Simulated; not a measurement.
Species: (HSiO1.5)10 cage, 5-membered prism (charge 0, multiplicity 1).

Task: Give a relaxed geometry from the program with PBE-D3(BJ)/def2-SVP.

Result: the end point of this relaxation.
Z-matrix (Å, degrees):
```
O
Si 1 1.6552
O 2 1.6552 1 109.40
Si 1 1.6552 2 154.37 3 -95.91
Si 3 1.6552 2 154.37 1 95.91
O 5 1.6552 3 109.40 2 -95.91
O 4 1.6552 1 109.40 2 95.91
Si 7 1.6552 4 154.36 1 -95.94
O 8 1.6552 7 109.40 4 95.94
Si 9 1.6552 8 154.37 7 -95.88
O 8 1.6596 9 110.20 10 25.43
Si 11 1.6597 8 150.71 9 -60.41
O 12 1.6552 11 110.20 8 60.41
Si 13 1.6552 12 154.37 11 -25.43
O 12 1.6552 13 109.40 14 95.88
Si 15 1.6552 12 154.36 13 -95.94
O 16 1.6552 15 109.40 12 95.94
Si 17 1.6552 16 154.37 15 -95.91
O 18 1.6552 17 109.40 16 95.91
Si 19 1.6552 18 154.37 17 -95.91
O 20 1.6552 19 109.40 18 95.91
O 14 1.6596 13 110.20 12 25.43
O 2 1.6597 1 110.20 4 25.40
O 20 1.6597 19 110.20 18 -25.40
O 4 1.6597 1 110.20 2 -25.40
H 16 1.4813 17 109.05 18 144.90
H 10 1.4813 9 109.05 8 -144.93
H 5 1.4814 3 109.05 2 144.90
H 20 1.4814 19 109.05 18 -144.90
H 12 1.4814 13 109.05 14 -144.93
H 4 1.4814 1 109.05 2 -144.90
H 8 1.4814 9 109.05 10 144.93
H 14 1.4814 13 109.05 12 144.93
H 18 1.4814 19 109.05 20 144.90
H 2 1.4814 1 109.05 4 144.90
```
